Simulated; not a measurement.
The gradient vanishes at this geometry of [AlF2]+.

```xyz
3

Al     0.0000     0.0000     0.0000
F     -0.1761     1.2025    -1.0486
F      0.1760    -1.2025     1.0485
```
Charge +1, spin multiplicity 1.

Task: Is this stationary point a minimum or a saddle point for PBE/def2-TZVP, restricted? Give the evidence from the Hessian.

Result: Minimum. Vibrational wavenumbers (cm⁻¹): 181, 181, 728, 1119.
